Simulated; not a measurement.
Input file for CH₄ClO₂Si (`[CH2][Si](O)(O)Cl`) radical:

```yaml
crystal:
  periodic: [false, false, false]
  atoms:
    - {symbol: C, position_ang: [-0.388842, 0.789831, -1.260102]}
    - {symbol: Si, position_ang: [0.195377, -0.169891, 0.174858]}
    - {symbol: O, position_ang: [0.182723, -1.750591, -0.201845]}
    - {symbol: O, position_ang: [-0.718376, 0.035802, 1.514199]}
    - {symbol: Cl, position_ang: [2.115165, 0.448181, 0.623865]}
    - {symbol: H, position_ang: [-1.431745, 1.065767, -1.377042]}
    - {symbol: H, position_ang: [0.274196, 1.116707, -2.053213]}
    - {symbol: H, position_ang: [0.390201, -2.377074, 0.494380]}
    - {symbol: H, position_ang: [-0.530200, 0.794968, 2.067699]}
basis:
  gaussian: {orbitals: def2-TZVPP}
magnetization: {spin_polarized: true, initial_magnetization: 1}
correlation: {method: ccsd_t}
scf: {omitted_lower_state_checks: [cluster_reference]}
```

```sh
$ dft run in.yaml --threads 2 --pin off --events-out ev --progress --plain --max-ram 32768MiB --backend cuda --devices 0, --max-vram 18GiB
```

Output of the program, abridged:

```
Functional definition: HF
1402 factors; integrals over basis functions are off by at most 1.1e-3 eV
mean field evaluation 1: about -25536.4270 eV, gradient 3.4e1 eV
mean field evaluation 2: about -25536.4315 eV, gradient 3.4e1 eV
mean field evaluation 4: about -25540.7553 eV, gradient 2.7e0 eV
mean field evaluation 8: about -25540.8155 eV, gradient 1.5e-1 eV
mean field -25540.81601979 eV, -938.6076765403 hartree, gradient 3.6e-6 eV, S^2 0.760373; 0 other end points of the search recorded, 0 dependent functions left out
13 core orbitals not correlated: weight in the atoms' cores, before any rotation towards them, 1.000 or more for the frozen orbitals, at most 0.000 for the correlated occupied ones
reference -25540.81601979 eV, -938.6076765403 hartree; 16, 15 occupied and 204, 205 virtual orbitals, 1402 factors
second order -25.08455591 eV of doubles, -0.00000000 eV of singles
cycle   1  -25.51671739 eV  change   -4.3e-1 eV  update   9.6e-2
cycle   2  -26.03126896 eV  change   -5.1e-1 eV  update   2.7e-2
cycle   3  -26.15205693 eV  change   -1.2e-1 eV  update   1.4e-2
cycle   4  -26.14440933 eV  change    7.6e-3 eV  update   3.7e-3
cycle   5  -26.14317995 eV  change    1.2e-3 eV  update   1.8e-3
cycle   6  -26.14392410 eV  change   -7.4e-4 eV  update   6.8e-4
cycle   7  -26.14386695 eV  change    5.7e-5 eV  update   3.5e-4
cycle   8  -26.14392599 eV  change   -5.9e-5 eV  update   1.5e-4
cycle   9  -26.14397052 eV  change   -4.5e-5 eV  update   8.1e-5
cycle  10  -26.14390808 eV  change    6.2e-5 eV  update   3.7e-5
cycle  11  -26.14392807 eV  change   -2.0e-5 eV  update   1.7e-5
perturbative correction -0.97308261 eV, -0.0357601263 hartree
Total energy: -25567.93303047 eV, -939.6042083023 hartree
Checks for a lower state left out: cluster_reference
```

Run time 8 s (2 threads of an AMD EPYC 7R13 on a shared host and a share of an NVIDIA H100 80 GB); peak host memory 0.84 GiB.

MP2 recovers 92.5 % of the CCSD(T) correlation energy and the triples give 3.6 %; T1 = 0.0110.
